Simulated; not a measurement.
Isolated molecules relaxed with PBE0-D4/def2-TZVP; ΔE leaves out vibrations. CCSD(T)/CBS adds triple-zeta CCSD(T) − MP2 to the extrapolated MP2 energy (def2 sets, frozen cores). This one scheme is used for every species. Double bonds are as drawn, so ΔE can hold a change between cis and trans. DFT in def2-TZVPP. One conformer a species, not always the lowest.

Reaction (substitution at a C–Si bond): `C/N=C\[SiH3]` + H₂S → `C/N=C/S` + SiH₄

`C/N=C\[SiH3]`:

Cartesian coordinates in Å:
```
C -1.024 0.051 -1.297
N 0.120 -0.811 -1.190
C 0.839 -0.768 -0.149
Si 0.627 0.329 1.394
H -0.914 0.674 -2.189
H -1.916 -0.563 -1.450
H -1.193 0.706 -0.429
H 1.692 -1.455 -0.140
H -0.669 0.069 2.076
H 0.701 1.775 1.051
H 1.738 -0.006 2.321
```

H₂S:

Cartesian coordinates in Å:
```
S 0.597 0.160 -0.047
H -0.204 -0.655 -0.749
H -0.393 0.495 0.795
```

`C/N=C/S`:

```xyz
9

C    -1.000    0.479    0.981
N    -0.288    0.672   -0.254
C     0.545   -0.200   -0.597
S     1.448   -0.027   -2.091
H    -0.725   -0.446    1.508
H    -0.813    1.330    1.642
H    -2.075    0.463    0.780
H     0.767   -1.104   -0.013
H     2.140   -1.168   -1.957
```

SiH₄:

Z-matrix (Å, degrees):
```
Si
H 1 1.485
H 1 1.485 2 109.5
H 1 1.485 2 109.5 3 -120.0
H 1 1.485 2 109.5 3 120.0
```

Task: Is it downhill or uphill in electronic energy at CCSD(T)/CBS, and by how much? (An estimate is asked.)

Result: Computed: Uphill: ΔE = +6.7 kJ/mol.

Task: What do these levels give: LDA (SPW92), r2SCAN0-D4, BHLYP-D4, LC-ωPBE, HF/def2-TZVPP, SCS-MP2/def2-QZVPP? (An estimate is asked.)

Result: the program gave: LDA (SPW92) -3.9, r2SCAN0-D4 0.5, BHLYP-D4 3.0, LC-ωPBE 2.3, HF/def2-TZVPP 1.2, SCS-MP2/def2-QZVPP 2.0 kJ/mol.

Largest T1 diagnostic among the species: 0.013.

The D4 term adds +3.2 kJ/mol with B3LYP and +1.8 kJ/mol with PBE0; it sums over pairs of atoms, weighted by their polarisabilities, and B3LYP, whose exchange is more repulsive, gets the larger term. From BLYP to BHLYP (50 % exact exchange), in def2-TZVPP and without D4, ΔE moves by +5.6 kJ/mol. Leaving LDA and LC-ωPBE aside and taking each functional with its dispersion term where it has one, the values, not all of them listed here, spread over 7.3 kJ/mol, from revPBE-D4 to ωB97M-V.

B3LYP here is the variant with VWN-RPA as its local correlation; programs differ in this.

Wall-clock times of runs on species here (3 to 11 atoms): PBE0-D4/def2-TZVPP single point (4 runs), 0.25 to 3.8 s each; PBE-D4/def2-TZVPP single point (4 runs), 0.2 to 3.6 s each; BHLYP-D4/def2-TZVPP single point (4 runs), 0.5 to 75 s each; wB97M-V/def2-TZVPP single point (4 runs), 0.7 to 17 s each; MP2/def2-QZVPP single point (2 runs), 24 to 33 s each; PBE0-D4/def2-TZVP vibrational analysis (4 runs), 2.9 s to 3.1 min each. They ran on 2 threads of Arm Neoverse V1 (where recorded). Some hosts were shared with other jobs. The program was a development build.
